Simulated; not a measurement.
## A barrier at the coupled-cluster level

Start structure (C2H8BF, closed shell), relaxed at PBE0-D4/def2-TZVP:

```
12
angstrom
B -0.0849 -0.0081 -0.2892
H 0.5469 0.8607 -0.8582
C 0.1867 -0.2821 1.2144
C -1.1217 -0.7612 -1.1656
H 1.5933 1.7370 0.0275
F 2.1948 2.2664 0.4990
H 0.3368 0.6247 1.8068
H -0.5522 -0.9237 1.6977
H 1.1550 -0.8057 1.2616
H -0.7685 -0.9608 -2.1807
H -1.5162 -1.6774 -0.7220
H -1.9701 -0.0698 -1.2913
```

The step: C₂H₇B ([CH3][BH][CH3]) + HF → C₂H₆BF ([CH3][B]([CH3])[F]) + H₂; bonds formed: B1–F6, H2–H5; bonds broken: B1–H2, H5–F6. Basis: def2-TZVPP and def2-QZVPP; cores frozen in the correlated methods. Extrapolation: Hartree–Fock as exp(−7.88 √X), correlation as X^−2.97. Energies below are by CCSD(T) at an estimated basis limit (MP2 extrapolated from triple and quadruple zeta, plus CCSD(T) − MP2 in triple zeta).

Question: What are the electronic barrier and the energy of the step, from the start structure to the end structure? (Judge from chemistry; the value comes from the calculation.)

Answer: The calculation gives: Barrier 0.752 eV; step energy -1.268 eV (downhill); reverse barrier, their difference, 2.020 eV. Barrier and step energy count from the start structure, the reverse barrier from the end structure.

The saddle point: One imaginary mode of 1039i cm⁻¹.
```
 pair  start (Å)  saddle (Å)  end (Å)
B1–F6       3.32        1.69     1.34
H2–H5       1.63        1.05     0.75
B1–H2       1.22        1.33     3.14
H5–F6       0.93        1.14     3.02
```

Zero-point energy (harmonic, PBE0-D4): ZPE is 2.609 eV at the start and 2.595 eV at the saddle, so the barrier goes from 0.752 to 0.737 eV.

T1 diagnostic: at most 0.012. The end structure is not quite a true minimum (one mode of 62i cm⁻¹).

Labels in which every atom is bracketed show which atoms are joined, not bond orders.

For scale, one of the runs: CCSD(T)/def2-TZVPP, 236 basis functions (an equivalent command: `dft run in.yaml --threads 4`). Time: 28 s of wall clock on 4 CPU threads; the host was shared. Peak host memory: 5 GiB.
